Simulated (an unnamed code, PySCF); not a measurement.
Molecule: 3-fluorocyclobutan-1-one, C$_{4}$H$_{5}$FO (charge 0, singlet). 
Geometry from a B3LYP-D3(BJ)/def2-TZVP (unnamed code) optimisation:
SMILES: C1(CC(C1)F)=O
```xyz
11

O      1.4156     1.8265     0.0167
C      0.6833     0.8831     0.0023
C      0.8879    -0.6179    -0.2294
C     -0.6449    -0.7395    -0.3775
F     -1.2229    -1.6932     0.4459
C     -0.8365     0.7155     0.1046
H      1.2403    -1.1215     0.6738
H      1.5163    -0.9040    -1.0716
H     -0.9887    -0.9296    -1.3933
H     -1.4467     1.3872    -0.4977
H     -1.1774     0.7480     1.1421
```
Charge 0, spin multiplicity 1.

Property: vertical ionisation energy (to the doublet state of charge +1; each state is the SCF solution reached for its spin), in eV. Cores are frozen in the correlated levels unless marked. UHF or UKS for open shells. Spin-orbit coupling is left out. No relativistic terms. 

```csv
level,program,vertical ionisation energy (eV)
HF/aug-cc-pVDZ,unnamed code,8.72
HF/aug-cc-pVTZ,unnamed code,8.71
SVWN5/def2-TZVPD,unnamed code,9.79
PBE/def2-TZVPD,unnamed code,9.55
r2SCAN/def2-TZVPD,unnamed code,9.59
B3LYP/def2-TZVPD,unnamed code,9.80
PBE0/def2-TZVPD,unnamed code,9.75
BHLYP/def2-TZVPD,unnamed code,9.77
CAM-B3LYP/def2-TZVPD,unnamed code,9.91
wB97M-V/def2-TZVPD,unnamed code,9.87
wB97X-V/def2-TZVPD,unnamed code,9.86
B2PLYP/def2-TZVPD,unnamed code,9.87
MP2/aug-cc-pVDZ,unnamed code,10.31
RI-MP2/aug-cc-pVTZ,unnamed code,10.48
SCS-MP2/aug-cc-pVDZ,unnamed code,10.25
CCSD/aug-cc-pVDZ,unnamed code,9.77
CCSD(T)/aug-cc-pVDZ,unnamed code,9.79
```

For comparison, minus the highest occupied orbital energy (PySCF): 7.51 eV at PBE0/def2-TZVPD, 6.66 eV at TPSSh/def2-TZVPD, 9.01 eV at M06-2X/def2-TZVPD.
